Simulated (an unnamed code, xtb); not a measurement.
# C4H5ClF2Si: which of two isomers lies lower

We compare a, `FC1=CC[Si@@H](F)[C@H]1Cl`, a singlet, with b, `CC#C[Si](F)(F)CCl`, a singlet. Both are isolated molecules in the gas phase, relaxed with B3LYP-D3(BJ)/def2-SVP; the shapes shown needn't be the lowest conformers.

a (Å):

```yaml
atoms:
  - { symbol: C, position_ang: [-0.3712, -1.1311, -0.9640] }
  - { symbol: C, position_ang: [0.5138, -0.4607, -1.7215] }
  - { symbol: C, position_ang: [1.7383, 0.1103, -1.0406] }
  - { symbol: C, position_ang: [-0.1184, -1.3223, 0.4942] }
  - { symbol: Cl, position_ang: [-1.1271, -0.1685, 1.5008] }
  - { symbol: F, position_ang: [-1.5016, -1.6414, -1.4633] }
  - { symbol: F, position_ang: [2.1460, -0.0295, 1.8897] }
  - { symbol: Si, position_ang: [1.7337, -0.8751, 0.5664] }
  - { symbol: H, position_ang: [0.3329, -0.3278, -2.7919] }
  - { symbol: H, position_ang: [2.6508, -0.0220, -1.6435] }
  - { symbol: H, position_ang: [1.6305, 1.1943, -0.8552] }
  - { symbol: H, position_ang: [2.5869, -2.0894, 0.5311] }
  - { symbol: H, position_ang: [-0.3948, -2.3317, 0.8264] }
```

b (Å):

```xyz
13

C    -2.4405    0.3307   -1.8658
C    -1.1449    0.0640   -1.2643
C    -0.0588   -0.1562   -0.7577
C     1.4214   -1.9073    1.2732
Cl    0.1685   -1.5103    2.5159
F     2.1153    0.8004    0.7401
F     2.6117   -0.9556   -1.0903
Si    1.5205   -0.5208    0.0255
H    -3.2508   -0.1100   -1.2626
H    -2.6217    1.4153   -1.9397
H    -2.4989   -0.0948   -2.8807
H     2.3807   -2.0564    1.7900
H     1.1354   -2.8558    0.7955
```

Runs give these differences E(b) − E(a): GFN2-xTB −0.494 eV; HF/STO-3G +0.552 eV (at GFN2-xTB geometries); r2SCAN-D4/def2-SVP −1.078 eV (at GFN2-xTB geometries).

Question: Estimate which is lower in electronic energy at CCSD(T)/def2-SVP + ΔMP2/def2-TZVPP, and by roughly how much.

Answer: The CCSD(T)/def2-SVP + ΔMP2/def2-TZVPP calculation puts structure b lower, by 1.592 eV.

The same difference at several levels:

```json
{"level": "GFN2-xTB", "geometry": "GFN2-xTB", "E(b) − E(a) (eV)": "−0.494", "departure from the last row (eV)": "+1.098", "job, with rough time for the two": "optimisation"}
{"level": "HF/STO-3G", "geometry": "GFN2-xTB", "E(b) − E(a) (eV)": "+0.552", "departure from the last row (eV)": "+2.145", "job, with rough time for the two": "single point, 0.7 s"}
{"level": "r2SCAN-D4/def2-SVP", "geometry": "GFN2-xTB", "E(b) − E(a) (eV)": "−1.078", "departure from the last row (eV)": "+0.514", "job, with rough time for the two": "single point, 4.7 s"}
{"level": "B3LYP-D3(BJ)/def2-SVP", "geometry": "B3LYP-D3(BJ)/def2-SVP", "E(b) − E(a) (eV)": "−1.154", "departure from the last row (eV)": "+0.439", "job, with rough time for the two": "optimisation, 54 s"}
{"level": "HF/def2-SVP", "geometry": "B3LYP-D3(BJ)/def2-SVP", "E(b) − E(a) (eV)": "−1.616", "departure from the last row (eV)": "−0.023", "job, with rough time for the two": "part of the CCSD(T) run"}
{"level": "MP2/def2-SVP", "geometry": "B3LYP-D3(BJ)/def2-SVP", "E(b) − E(a) (eV)": "−1.452", "departure from the last row (eV)": "+0.140", "job, with rough time for the two": "part of the CCSD(T) run"}
{"level": "CCSD(T)/def2-SVP", "geometry": "B3LYP-D3(BJ)/def2-SVP", "E(b) − E(a) (eV)": "−1.313", "departure from the last row (eV)": "+0.279", "job, with rough time for the two": "single point"}
{"level": "CCSD(T)/def2-SVP + ΔMP2/def2-TZVPP", "geometry": "B3LYP-D3(BJ)/def2-SVP", "E(b) − E(a) (eV)": "−1.592", "departure from the last row (eV)": "", "job, with rough time for the two": "single point, 93 s"}
```

As drawn, b has 1 C≡C, 1 F–Si, 1 C–H in place of 1 C–F, 1 C=C, 1 C–C, 1 Si–H. Structure a has a 5-membered ring, b no ring.

HF/STO-3G puts the two in the other order. The largest departure from CCSD(T)/def2-SVP + ΔMP2/def2-TZVPP is that of HF/STO-3G, 2.145 eV. The last row adds to CCSD(T) the change of the MP2 difference between the two basis sets, here −0.279 eV, a large step that makes the value less sure.

With thermal terms from frequencies at re-optimised GFN2-xTB minima (ideal gas, soft modes damped towards free rotors, one conformer each, 298.15 K, 1 atm): the zero-point term adds −0.013 eV; ΔH is −1.542 and ΔG −1.711 eV.

The correlated steps freeze 16 core orbitals. Mirror images aren't counted in ΔG. Codes used: unnamed code, xtb 6.7.1; the last row on 4 threads of Arm Neoverse V1 on a shared host.
